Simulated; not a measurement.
PBE against PBE0-D3(BJ) for TiH4, multiplicity 1. Each level is taken at its own relaxed geometries (where no basis is named, def2-TZVP; correlated levels with the program's default frozen cores; DFT functionals carry a dispersion term only where D3 is named).

The structure compared is the lowest at PBE0-D3(BJ) among those that both levels reach and that pass the checks made (modes over 15 cm⁻¹, clear bonding, no singlet with degenerate open orbitals and, where defined, T1 under 0.022 for singlets or 0.03 for open shells and <S²> within 0.1 of the pure value). Its geometry at PBE0-D3(BJ):

```xyz
5

Ti     0.0000     0.0000     0.0000
H      0.0000     0.0000     1.6935
H      1.5966     0.0000    -0.5645
H     -0.7983     1.3827    -0.5645
H     -0.7983    -1.3827    -0.5645
```
Charge 0, spin multiplicity 1.

| quantity | HF | PBE | PBE0-D3(BJ) | MP2/6-31G* | PBE − PBE0-D3(BJ) |
|---|---|---|---|---|---|
| four-coordinate with largest angles of 122° and 122° (C4v) above tetrahedral (Td) [sorted bond angles differing by up to 33°] (kcal/mol) | - | 20.2 | 21.7 | 24.6 | -1.5 |
| mean Ti–H bond (Å) | 1.692 | 1.710 | 1.693 | 1.712 | +0.016 |
| highest mode (cm⁻¹) | 1946 | 1724 | 1809 | 1765 | -85 |
| harmonic zero-point energy (kcal/mol) | 14.64 | 13.58 | 13.99 | 13.99 | -0.42 |

A dash: that level gave no like point that passes the checks.

Energy differences are electronic, without zero-point terms. The ab initio and DFT runs are restricted. Only some starts were tried; other isomers or loose complexes may lie lower. Modes are matched by rank, not by symmetry. CCSD(T) was run as well, but none of its ends passes the checks.

PBE0-D3(BJ) is itself an approximate functional, so these are differences between two approximations. Differences are taken before rounding.
Like structures have the same bonds, angles within 12° and torsions within 30°; open shells and d-metal species must also agree within 0.045 Å and 12 % in the top mode, and such a diatomic may not be both longer by over 0.015 Å and stiffer by over 3 % at one level, to screen out the grossest mismatches of electronic state.
MP2/6-31G*: Frozen core orbitals: 5, fewer than the noble-gas cores hold.
Bonds are judged by distance (1.2 times the sum of covalent radii, 1.32 for bridging hydrogen, 1.5 where pieces are held stiffly; atoms across a flat four-ring of two O, N, S or halogen bridges, and doubly bridged s-block atoms, are not joined).
